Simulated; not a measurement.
Results of a calculation; reference values are marked as such.
Neutral hassium: order these configurations by energy. Level of theory: scalar-relativistic Kohn-Sham, PBE, spin-polarised, spherical densities, finite nucleus; Fermi nuclear charge, rms radius of each element as measured or else 0.836 A^(1/3) + 0.57 fm (a radial shooting solver on a logarithmic mesh with Libxc functionals). Open shells are filled with parallel spins first. [Rn] 5f14 6d5 7s2 7p1; [Rn] 5f14 6d6 7s1 7p1; [Rn] 5f14 6d6 7s2; [Rn] 5f14 6d7 7s1.

Answer. From the lowest, in eV above it: [Rn] 5f14 6d6 7s2 0.000; [Rn] 5f14 6d7 7s1 2.840; [Rn] 5f14 6d5 7s2 7p1 2.942; [Rn] 5f14 6d6 7s1 7p1 5.078.

Cost: 4 timed runs behind this took 0.48 to 5.5 s of wall time each, on one thread (processor not recorded).
